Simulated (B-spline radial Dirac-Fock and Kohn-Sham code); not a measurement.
## Auger decay of the 3d5/2 hole in Es

System: the free einsteinium atom, configuration 1s2 2s2 2p6 3s2 3p6 3d10 4s2 4p6 4d10 4f14 5s2 5p6 5d10 5f9 6s2 6p6 6d2 7s2 (not the ground configuration).

Calculated with a radial atomic solver, using a relativistic independent-particle model: LDA orbitals of the hole state, radiative multipoles to third order, Auger rates from the Coulomb interaction with a continuum orbital, Dirac-Fock energies. Kinetic energies are configuration averages from the vacuum level; the two-hole energies are estimated from single-hole states.

| transition | kinetic energy (eV) | width (meV) | share (%) |
| --- | --- | --- | --- |
| M5-N1N5 | 1457.8 | 130 | 3.0 |
| M5-N2N5 | 1651.2 | 130 | 3.1 |
| M5-N3N5 | 2010.6 | 182 | 4.3 |
| M5-N4N5 | 2313.1 | 265 | 6.2 |
| M5-N5N5 | 2377.5 | 290 | 6.8 |
| M5-N4N7 | 2734.6 | 165 | 3.9 |
| M5-N5N6 | 2781.6 | 257 | 6.0 |
| M5-N5N7 | 2801.2 | 417 | 9.8 |
| M5-N6N7 | 3202.3 | 751 | 17.6 |
| M5-N7N7 | 3220.5 | 511 | 12.0 |

The listed channels hold 73 % of the non-radiative rate. Summed by principal shells, of 4.26 eV in all: MNN 79.2 %, MNO 18.6 %, MOO 1.2 %, MNP 0.8 %.
